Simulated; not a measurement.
## Ligand exchange: GaCl3 + C4H10 → GaHCl2 + C4H9Cl

Species: GaCl3 (gallium trichloride (monomer)) `[Cl][Ga]([Cl])[Cl]`, singlet; C4H10 (isobutane) `CC(C)C`, singlet; GaHCl2 `[Cl][GaH][Cl]`, singlet; C4H9Cl (1-chloro-2-methylpropane) `CC(C)CCl`, singlet. The partners trade Cl for H: Ga–Cl and C–H bonds give way to Ga–H and C–Cl.

Shapes, held fixed at every level: PBE0-D4/def2-TZVP. Flexible molecules stand in one conformer, not always the lowest. Programs: an electronic-structure code. The zero-point and thermal change to 298 K, harmonic and unscaled (PBE0-D4/def2-TZVP), is -8.1 kJ/mol.

| level | kind | ΔH(298 K) (kJ/mol) | less CCSD(T)/def2-TZVPP |
| --- | --- | --- | --- |
| HF/def2-SVP | Hartree–Fock | +171.8 | +18.3 |
| r2SCAN0-D4/def2-TZVPP | global hybrid | +155.6 | +2.1 |
| wB97M-V/def2-TZVPP | range-separated hybrid | +148.5 | -5.0 |
| wB97X-V/def2-TZVPP | range-separated hybrid | +148.3 | -5.2 |
| CCSD/def2-SVP | coupled cluster or CI | +166.0 | +12.5 |
| CCSD/def2-TZVPP | coupled cluster or CI | +155.5 | +2.0 |
| CCSD(T)/def2-TZVPP | coupled cluster or CI | +153.5 | 0.0 |

The highest level, CCSD(T)/def2-TZVPP, gives ΔH(298 K) = +153.5 kJ/mol; the levels span +148.3 to +171.8. The column of differences is taken from that level and isn't an error. No measured value is set beside it here. Relativity is left out for Ga. Outer-core shells of Ga are correlated, in sets that cover them unevenly.

Run times: 24 timed runs behind this (inputs of 4 to 14 atoms) needed 1.9 s to 5 min of wall time each (median 10 s), on 2 to 4 threads of Intel Xeon 6975P-C or Intel Xeon at 2.7 GHz (where recorded). For example: CCSD(T)/def2-SVP single point (4 runs), 1.9 to 8.5 s each; PBE0-D4/def2-TZVP vibrational analysis (4 runs), 53 s to 5 min each. Each time covers all that its run computed. Some hosts were shared with other jobs. The program was a development build.
